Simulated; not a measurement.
A barrier at the coupled-cluster level

Start structure (CH11NOSi, singlet), relaxed at PBE0-D4/def2-TZVP:

```tsv
atom	x (Å)	y (Å)	z (Å)
Si1	0.6934	-0.5077	-1.5119
H2	0.4477	-1.3487	-0.3062
H3	1.3039	-1.4070	-2.5346
H4	-0.6207	-0.0639	-2.0491
C5	1.8276	0.9227	-1.1330
H6	-1.2170	0.6431	1.1660
O7	-0.9294	1.4308	0.6604
H8	-0.9683	-1.6491	1.5360
N9	-1.5067	-0.9862	2.0817
H10	1.3572	1.5560	-0.3791
H11	2.7890	0.5667	-0.7554
H12	2.0152	1.5160	-2.0309
H13	-1.6560	1.6327	0.0684
H14	-2.4423	-1.3594	2.1824
H15	-1.0937	-0.9459	3.0055
```

The step: CH₆Si ([CH3][SiH3]) + H₂O + NH₃ → CH₆OSi ([CH3][SiH2][OH]) + NH₃ + H₂; bonds formed: Si1–O7, H2–H8, H6–N9; bonds broken: Si1–H2, H6–O7, H8–N9. Program: an electronic-structure code. Basis: def2-TZVPP and def2-QZVPP. Cores are frozen in the correlated methods. Extrapolation: Hartree–Fock as exp(−7.88 √X), correlation as X^−2.97. Energies below are by CCSD(T) at an estimated basis limit (MP2 extrapolated from triple and quadruple zeta, plus CCSD(T) − MP2 in triple zeta).

(1) What are the electronic barrier and the energy of the step, from the start structure to the end structure? (An estimate is asked for; the value comes from the calculation.)

T1 diagnostic: at most 0.011.

## Answers

(1) By the calculation: Barrier 131.6 kJ/mol; step energy -48.9 kJ/mol (downhill); reverse barrier, their difference, 180.5 kJ/mol. Barrier and step energy count from the start structure, the reverse barrier from the end structure.

The saddle point: One imaginary mode of 368i cm⁻¹.
```
  pair  start (Å)  saddle (Å)  end (Å)
Si1–O7       3.33        1.80     1.66
 H2–H8       2.34        1.49     0.75
 H6–N9       1.89        1.15     1.02
Si1–H2       1.49        1.64     4.25
 H6–O7       0.98        1.36     2.20
 H8–N9       1.01        1.06     2.62
```

Zero-point energy (harmonic, PBE0-D4): ZPE is 320.2 kJ/mol at the start and 318.8 kJ/mol at the saddle, so the barrier goes from 131.6 to 130.2 kJ/mol.

Labels in which every atom is bracketed show which atoms are joined, not bond orders.

For scale, one of the runs: CCSD(T)/def2-TZVPP, 289 basis functions, launched by `dft run in.yaml --threads 8 --pin off --events-out ev --progress --plain --max-ram 19148MiB`. Time: 2.4 min of wall clock on 8 CPU threads of an Arm Neoverse V1; the host was shared. Peak host memory: 9.1 GiB.
